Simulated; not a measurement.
Reactions of C₂H₆Ge (`C=[CH][GeH3]`).

Isolated molecules relaxed with PBE0-D4/def2-TZVP; ΔE leaves out vibrations. CCSD(T)/CBS adds triple-zeta CCSD(T) − MP2 to the extrapolated MP2 energy (def2 sets, frozen cores). This one scheme is used for every species. DFT in def2-TZVPP. For Ge outer-core shells are correlated without core-valence functions, which leaves a few kJ/mol of doubt a bond. Scalar relativity is left out up to krypton. Each species was taken in one conformer, which may not be the lowest.

| reaction | r2SCAN-D4 (kJ/mol) | CCSD/CBS(def2) (kJ/mol) | CCSD(T)/CBS(def2) (kJ/mol) |
| --- | --- | --- | --- |
| `C=[CH][GeH3]` + `C#C[SiH](C)Cl` → `C[SiH](Cl)[GeH3]` + `C#CC=C` | 5 | 21 | 20 |
| `C=[CH][GeH3]` + `OC(F)(F)F` → `FC(F)(F)[O][GeH3]` + `C=C` | -47 | -46 | -45 |
| `C=[CH][GeH3]` + `BC` → `C[BH][GeH3]` + `C=C` | -12 | -8 | -8 |
| `C=[CH][GeH3]` + `N[SiH](O)F` → `O[SiH](F)[NH][GeH3]` + `C=C` | -19 | -21 | -21 |
| `C=[CH][GeH3]` + `N=O` → `C=CN=O` + GeH₄ | -33 | -7 | -10 |
| `C=[CH][GeH3]` + `O[SiH2]F` → `F[SiH2][O][GeH3]` + `C=C` | -50 | -51 | -49 |
| `C=[CH][GeH3]` + `F[SiH]1CO1` → `F[Si]1([GeH3])CO1` + `C=C` | -37 | -29 | -30 |
| `C=[CH][GeH3]` + `O[SiH2][SiH3]` → `C=CO[SiH2][SiH3]` + GeH₄ | 38 | 52 | 52 |
| `C=[CH][GeH3]` + `NB(O)F` → `OB(F)[NH][GeH3]` + `C=C` | -25 | -28 | -27 |
| `C=[CH][GeH3]` + `CN([SiH2]F)[SiH2]Cl` → `F[SiH2][GeH3]` + `C=CN(C)[SiH2]Cl` | 62 | 82 | 80 |

Largest T1 diagnostic: 0.015, for `C=CN=O`.

Wall times of runs on species here (3 to 14 atoms): PBE0-D4/def2-TZVPP single point (25 runs), 0.35 to 9 s each on 2 to 4 threads, plus one NVIDIA H100 GPU for one of the runs; PBE0-D4/def2-TZVP vibrational analysis (22 runs), 4.3 s to 3.8 min each on 2 to 4 threads, plus one NVIDIA H100 GPU for 2 of the runs. They ran on various AMD EPYC, Arm Neoverse and Intel Xeon processors (where recorded). Some hosts and some GPUs were shared with other jobs. The program was a development build.
